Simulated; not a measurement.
Reactions of CH₉BSSi₂, SMILES `[SiH3]BCS[SiH3]`.

Isolated molecules relaxed with PBE0-D4/def2-TZVP; ΔE leaves out vibrations. CCSD(T)/CBS adds triple-zeta CCSD(T) − MP2 to the extrapolated MP2 energy (def2 sets, frozen cores). This one scheme is used for every species. DFT in def2-TZVPP. def2 core potentials past Kr. For Br, Ge, Se, Sn outer-core shells are correlated without core-valence functions, which leaves a few kJ/mol of doubt a bond. Scalar relativity is left out up to krypton. One conformer a species, not always the lowest. Close contacts that the SMILES don't draw, and that count in the energies: Br···B 2.29 Å in `[SiH3]BCBr`.

```
                                                                       reaction  CCSD/CBS(def2) (kJ/mol)  MP2/CBS(def2) (kJ/mol)  ωB97M-V (kJ/mol)  CCSD(T)/CBS(def2) (kJ/mol)
  `[SiH3]BCS[SiH3]` + `[BH2][SnH2][SiH3]` → `[SiH3][SnH2][SiH3]` + `BSCB[SiH3]`                      -87                     -90               -93                         -91
                     `[SiH3]BCS[SiH3]` + `C[SeH]` → `C[Se]B[SiH3]` + `CS[SiH3]`                     -106                    -114              -101                        -110
  `[SiH3]BCS[SiH3]` + `N[SiH2]OC[SiH3]` → `[SiH3]BOC[SiH3]` + `N[SiH2]CS[SiH3]`                      -27                     -29               -32                         -31
    `[SiH3]BCS[SiH3]` + `C[CH](O)[SnH3]` → `C[CH]([SiH3])[SnH3]` + `OBCS[SiH3]`                     -261                    -277              -261                        -262
                      `[SiH3]BCS[SiH3]` + `OBCBr` → `[SiH3]BCBr` + `OBCS[SiH3]`                      -16                     -25               -19                         -20
`[SiH3]BCS[SiH3]` + `O[SiH2][S][GeH3]` → `OBCS[SiH3]` + `[SiH3][SiH2][S][GeH3]`                      -68                     -67               -70                         -70
              `[SiH3]BCS[SiH3]` + `[F][ZnH]` → `[F][Zn][BH][SiH3]` + `CS[SiH3]`                        6                       9                10                           6
                  `[SiH3]BCS[SiH3]` + `O=CSC=S` → `O=CSB[SiH3]` + `[SiH3]SCC=S`                      -86                     -87               -82                         -87
                              `[SiH3]BCS[SiH3]` + CH₄ → `CB[SiH3]` + `CS[SiH3]`                        5                       9                 5                           7
                        `[SiH3]BCS[SiH3]` + `OBCl` → `[SiH3]BCl` + `OBCS[SiH3]`                        0                       1                 1                           0
```

Largest T1 diagnostic: 0.019, for `O=CSC=S`.

Wall-clock times of runs on species here (3 to 14 atoms): PBE0-D4/def2-TZVPP single point (26 runs), 0.25 to 6 s each on 2 to 4 threads, plus one NVIDIA H100 GPU for 2 of the runs; wB97M-V/def2-TZVPP single point (26 runs), 0.9 to 20 s each on 2 to 4 threads, plus one NVIDIA H100 GPU for 2 of the runs; PBE0-D4/def2-TZVP relaxation (26 runs), 0.85 s to 2.1 min each on 2 to 4 threads, plus one NVIDIA H100 GPU for 2 of the runs; PBE0-D4/def2-TZVP vibrational analysis (16 runs), 1.7 s to 5.4 min each on 2 to 4 threads. They ran on various AMD EPYC, Arm Neoverse and Intel Xeon processors (where recorded). Some hosts and some GPUs were shared, and the program was a development build.
